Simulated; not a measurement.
A set of 12 reactions (atomization), with CCSD(T)/CBS values in kJ/mol:

```csv
reaction,ΔE
`[SiH3]C1=C(Cl)B1` → B• + 2 C• + Cl• + 4 H• + Si•,3300.4
`Cc1ccno1` → 4 C• + 5 H• + N• + O•,4800.2
`[CH3][SnH]([NH2])[Cl]` → C• + Cl• + 6 H• + N• + Sn•,3212.8
`NB([SiH3])CF` → B• + C• + F• + 7 H• + N• + Si•,4256.7
`O[SiH2][O][GeH2][OH]` → Ge• + 6 H• + 3 O• + Si•,3901.1
`[Cl][SnH]1[O][GeH2]1` → Cl• + Ge• + 3 H• + O• + Sn•,1889.6
`CO[Si](C)(O)Cl` → 2 C• + Cl• + 7 H• + 2 O• + Si•,5101.7
`[CH3][AlH][BH]S` → Al• + B• + C• + 6 H• + S•,3244.1
`[SeH][In]([SeH])[SeH]` → 3 H• + In• + 3 Se•,1748.5
`NB(Cl)OC=S` → B• + C• + Cl• + 3 H• + N• + O• + S•,3605.2
`C=C=C([SiH3])BF` → B• + 3 C• + F• + 6 H• + Si•,4831.6
`COBCN` → B• + 2 C• + 8 H• + N• + O•,4958.4
```

Computed with an electronic-structure code on PBE0-D4/def2-TZVP structures; ΔE is electronic, products minus reactants. CCSD(T)/CBS adds triple-zeta CCSD(T) − MP2 to the extrapolated MP2 energy (def2 sets, frozen cores). This one scheme is used for every species, atoms too. Functionals use def2-TZVPP. B3LYP here is the variant with VWN-RPA as its local correlation; programs differ in this. No spin–orbit coupling; open shells (•) take unrestricted orbitals. Spin–orbit coupling would lower the free atoms: a little for Al, B, C, Cl, F, O, S, Si; clearly for Ge, Se; strongly for In, Sn. def2 core potentials past Kr. For Ge, In, Se, Sn outer-core shells are correlated without core-valence functions, so the limit isn't a true one: a few kJ/mol of doubt a bond, and 10 to 20 or more in all where bonds break to atoms. Scalar relativity is left out up to krypton. Each species was taken in one conformer, which may not be the lowest.

Question: Give the mean, mean absolute and largest difference (level minus CCSD(T)/CBS, kJ/mol) for: r2SCAN-D4, B3LYP-D4, ωB97X-V, B2PLYP, r2SCAN, PBE0, HF/def2-TZVPP, MP2/def2-TZVPP, SCS-MP2/def2-TZVPP, CCSD(T)/def2-TZVPP, HF/def2-QZVPP, MP2/def2-QZVPP, SCS-MP2/def2-QZVPP, CCSD/CBS(def2). (An estimate is asked.)

Answer: the program gave:
```csv
level,mean,mean absolute,largest
r2SCAN-D4,14.0,30.7,56.3
B3LYP-D4,-8.3,34.9,-65.6
ωB97X-V,11.3,21.0,38.3
B2PLYP,-45.5,45.5,-84.4
r2SCAN,8.6,29.7,51.1
PBE0,-17.9,46.7,-127.8
HF/def2-TZVPP,-1054.1,1054.1,-1501.6
MP2/def2-TZVPP,-35.5,40.4,-90.6
SCS-MP2/def2-TZVPP,-59.7,59.7,-89.4
CCSD(T)/def2-TZVPP,-104.5,104.5,-139.2
HF/def2-QZVPP,-1048.4,1048.4,-1495.7
MP2/def2-QZVPP,26.4,37.3,90.4
SCS-MP2/def2-QZVPP,9.7,23.2,-43.1
CCSD/CBS(def2),-63.3,63.3,-108.9
```

The largest T1 diagnostic in the set is 0.018, for Al• (customary mark 0.045).

CCSD(T)/CBS is a level of theory with its own doubt, and the functionals carry their triple-zeta basis error, so these figures describe this set and don't rank the functionals.

Wall times of runs on species here (7 to 13 atoms): PBE0-D4/def2-TZVPP single point (12 runs), 1.8 to 11 s each on 2 to 4 threads, plus one NVIDIA H100 GPU for one of the runs; r2SCAN-D4/def2-TZVPP single point (12 runs), 2.3 to 16 s each on 2 to 4 threads, plus one NVIDIA H100 GPU for one of the runs; PBE0-D4/def2-TZVP relaxation (12 runs), 10 s to 4.7 min each on 2 to 4 threads, plus one NVIDIA H100 GPU for 3 of the runs; CCSD(T)/def2-TZVPP single point (12 runs), 6 s to 4.8 min each on 2 to 4 threads, plus one NVIDIA H100 GPU for 3 of the runs. They ran on various AMD EPYC, Arm Neoverse and Intel Xeon processors (where recorded). Some hosts and some GPUs were shared, so the times are rough. The program was a development build.
